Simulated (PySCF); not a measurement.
Someone meant to run CASSCF(4,3)/STO-3G in PySCF on C3H6Br2Si, singlet, at a GFN2-xTB geometry.

Input for PySCF:
```python
from pyscf import gto, scf, mcscf
import numpy

mol = gto.M(
    atom='''
C     2.58398467   -1.80128766   -0.43819578
C     1.86110502   -0.74558037   -0.77670071
Si    0.07209838   -0.50448380   -0.26141336
C    -1.06750638   -1.98590642   -0.53817727
Br   -0.71297925    1.25618265   -1.39732507
Br   -0.01491260    0.04716704    1.90929654
H     2.18446356   -2.60207774    0.16354167
H     3.61237495   -1.91299083   -0.74228951
H     2.31428533    0.03194243   -1.37876078
H    -2.08457041   -1.76118757   -0.22504031
H    -1.09582491   -2.26539825   -1.58767365
H    -0.72939119   -2.84810748    0.02945045
''',
    basis='sto-3g',
    verbose=3,
)

mf = scf.RHF(mol)
mf.kernel()
mc = mcscf.CASSCF(mf, 4, 3)
mc.fix_spin_(ss=0.0)
mc.kernel()
occ = numpy.linalg.eigvalsh(mc.fcisolver.make_rdm1(mc.ci, mc.ncas, mc.nelecas))[::-1]
ss = mc.fcisolver.spin_square(mc.ci, mc.ncas, mc.nelecas)[0]
print('natural occupations', occ.round(4), ' <S^2>', round(ss, 4))
```

The log (banner, timings and long lists left out):

```
converged SCF energy = -5490.73784609518
Traceback (most recent call last):
  File "input.py", line 27, in <module>
  File "site-packages/pyscf/mcscf/mc1step.py", line 870, in kernel
  File "site-packages/pyscf/mcscf/casci.py", line 875, in check_sanity
  File "site-packages/pyscf/mcscf/casci.py", line 825, in ncore
AssertionError
```

Question: Why isn't this the intended calculation, and what should change?

Answer: The numbers of orbitals and electrons are swapped; PySCF takes orbitals first. The run stops with an error: `AssertionError`. Mend: CASSCF(mf, 3, 4).
```diff
 mf.kernel()
-mc = mcscf.CASSCF(mf, 4, 3)
+mc = mcscf.CASSCF(mf, 3, 4)
 mc.fix_spin_(ss=0.0)
```
The mended run converges to -5490.78076 Eh.
